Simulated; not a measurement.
One change: `FC1=CB1` becomes `ClC1=CB1`.

PBE0-D4/def2-TZVP geometries, multiplicity 1.

| property | `FC1=CB1` |
| --- | --- |
| LUMO energy (PBE/def2-TZVPP) / eV | -1.32 |
| LUMO energy (B3LYP/def2-TZVPP) / eV | -0.49 |
| LUMO energy (PBE0/def2-TZVPP) / eV | -0.25 |
| HOMO energy (B3LYP/def2-TZVPP) / eV | -8.40 |
| size of the dipole moment (ωB97M-V/def2-TZVPP) / D | 1.10 |
| ideal-gas entropy at 298 K and 1 bar (rigid rotor, harmonic PBE0-D4/def2-TZVP) / J/(mol·K) | 267 |

**Question.** Give the same properties after the change, and the shifts. (An estimate is asked.)

**Answer.** The program gave:
```tsv
property	`ClC1=CB1`	shift
LUMO energy (PBE/def2-TZVPP) / eV	-1.57	-0.25
LUMO energy (B3LYP/def2-TZVPP) / eV	-0.70	-0.21
LUMO energy (PBE0/def2-TZVPP) / eV	-0.48	-0.23
HOMO energy (B3LYP/def2-TZVPP) / eV	-7.89	0.51
size of the dipole moment (ωB97M-V/def2-TZVPP) / D	0.97	-0.13
ideal-gas entropy at 298 K and 1 bar (rigid rotor, harmonic PBE0-D4/def2-TZVP) / J/(mol·K)	279	12
```

With PBE0 the HOMO rises by 0.50 eV and the LUMO falls by 0.23 eV, so the gap narrows by about 0.73 eV. PBE moves the HOMO by 0.37 eV and ωB97M-V by 0.58 eV. Dipoles are sizes alone; their direction can turn.

B3LYP here is the variant with VWN-RPA as its local correlation; programs differ in this.

Positive LUMOs are unbound, so they and the gaps depend on the basis.

Wall times of runs on species here (6 atoms): PBE0-D4/def2-TZVPP single point (2 runs), 0.7 to 1.8 s each; B97M-V/def2-TZVPP single point (2 runs), 1.6 to 6 s each; PBE0-D4/def2-TZVP relaxation (2 runs), 4.6 to 14 s each; PBE0-D4/def2-TZVP vibrational analysis (2 runs), 20 to 34 s each. They ran on 2 threads of AMD EPYC 9R45 or Arm Neoverse V2. The hosts were shared, so the times are rough. The program was a development build.
